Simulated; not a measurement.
Consider the substitution at a C–Ge bond: `O=[CH][GeH3]` + `C=CS` → `C=CSC=O` + GeH₄.

Calculated with an electronic-structure code (gas phase, PBE0-D4/def2-TZVP geometries, no zero-point term in ΔE). CCSD(T)/CBS is the MP2 limit (def2-TZVPP, def2-QZVPP) plus CCSD(T) − MP2 in def2-TZVPP, frozen cores. This one scheme is used for every species. Functionals use def2-TZVPP. B3LYP here is the variant with VWN-RPA as its local correlation; programs differ in this. For Ge outer-core shells are correlated without core-valence functions, which leaves a few kJ/mol of doubt a bond. Scalar relativity is left out up to krypton. One conformer a species, not always the lowest.

(1) Is it downhill or uphill in electronic energy at CCSD(T)/CBS, and by how much? (Best estimate.)

(2) What do these levels give: LDA (SPW92), B3LYP-D4, r2SCAN0-D4, BHLYP-D4, PBE-QIDH, BLYP, r2SCAN, PBE0, CCSD(T)/def2-SVP, CCSD(T)/def2-TZVPP, MP2/CBS(def2), CCSD/CBS(def2)? (Best estimate.)

Largest T1 diagnostic among the species: 0.016.

Results:

(1) The calculation gave: Downhill: ΔE = -0.47 eV.

(2) The calculation gave: LDA (SPW92) -0.73, B3LYP-D4 -0.54, r2SCAN0-D4 -0.59, BHLYP-D4 -0.49, PBE-QIDH -0.55, BLYP -0.53, r2SCAN -0.64, PBE0 -0.56, CCSD(T)/def2-SVP -0.56, CCSD(T)/def2-TZVPP -0.47, MP2/CBS(def2) -0.54, CCSD/CBS(def2) -0.42 eV.

In def2-TZVPP, CCSD(T) changes the Hartree–Fock value by −0.09 eV (the triples alone add −0.06 eV) and MP2 changes it by −0.16 eV. From r2SCAN to r2SCAN0 (25 % exact exchange), in def2-TZVPP and without D4, ΔE moves by +0.05 eV.

Wall-clock times of runs on species here (5 to 9 atoms): PBE0-D4/def2-TZVPP single point (4 runs), 0.7 to 4.4 s each; B3LYP-D4/def2-TZVPP single point (4 runs), 0.9 to 6.5 s each; PBE0-D4/def2-TZVP relaxation (4 runs), 2.5 to 70 s each; CCSD(T)/def2-QZVPP single point (2 runs), 33 s to 5.6 min each. They ran on 2 to 4 threads of various Arm Neoverse and Intel Xeon processors (where recorded). Some hosts were shared, and the program was a development build.
